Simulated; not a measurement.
Species: the lead ion Pb3+. Configuration: [Xe] 4f14 5d10 6s1 (the NIST ground configuration). All-electron calculation, non-relativistic Kohn-Sham, PBE, spin-polarised, spherical densities, point nucleus; open shells are filled with parallel spins first (spin-orbit coupling, left out, can overturn this in heavy ions); relativity is left out, which matters for an element this heavy. Program: a radial shooting solver on a logarithmic mesh with Libxc functionals.

Normalised radial functions P(r) = r R(r), r in bohr:

```
   r/bohr * 6s up (the largest magnitude, 0.762, reaches the edge; | marks zero)
0.0009572                             |*
 0.001498                             |*
 0.002345                             |*
  0.00367                             | *
 0.005745                             |  *
  0.00892                             |  *
  0.01396                             | *
  0.02185                             *
   0.0342                          *  |
  0.05353                        *    |
  0.08378                            *|
   0.1311                             |     *
   0.2053                             | *
   0.3213                    *        |
   0.5028                             | *
   0.7807                             |             *
    1.222                        *    |
    1.913  *                          |
    2.994          *                  |
    4.686                         *   |
    7.334                             *
```

6s up: eigenvalue -33.487 eV, 5 radial nodes at r = 0.0234, 0.0874, 0.218, 0.485, 1.12 bohr, <r> = 2.32 bohr, 90 % of the charge inside 3.31 bohr.

Time and hardware: the calculation behind this took 0.2 s of wall time on one thread (processor not recorded).
